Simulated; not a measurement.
Task: The table gives one normalised radial function P(r) = r R(r) of At in [Hg] 6p5 (r in bohr). Calculated with a radial shooting solver on a logarithmic mesh with Libxc functionals: scalar-relativistic Kohn-Sham, LDA (Slater exchange, Perdew-Wang correlation), spin-unpolarised, spherical densities, finite nucleus; Fermi nuclear charge, rms radius 5.5391 fm.

r,P
0.00315,0.0828
0.005215,0.0963
0.008564,0.0893
0.01418,0.0391
0.02347,-0.0624
0.03853,-0.1466
0.06379,-0.0539
0.1056,0.1869
0.1734,0.0519
0.287,-0.2957
0.4751,0.2096
0.7802,0.3033
1.291,-0.6369
2.138,-0.7377
3.511,-0.2289
5.811,-0.0182
9.619,-0.0002
15.8,0.0000

Which n and l does it have? It may be an empty orbital.

Result: n = 6, l = 0: the number of nodes gives n - l - 1 = 5, the rise at small r (about r^(l+1), flatter next to the nucleus through relativity) gives l, and the extent must fit the shell. The curve is that of 6s. 6s: eigenvalue -19.636 eV, 5 radial nodes at r = 0.0176, 0.0715, 0.184, 0.411, 0.930 bohr, <r> = 1.95 bohr, 90 % of the charge inside 2.83 bohr.

Run time: the run behind this needed 0.17 s (wall time) on one thread (processor not recorded).
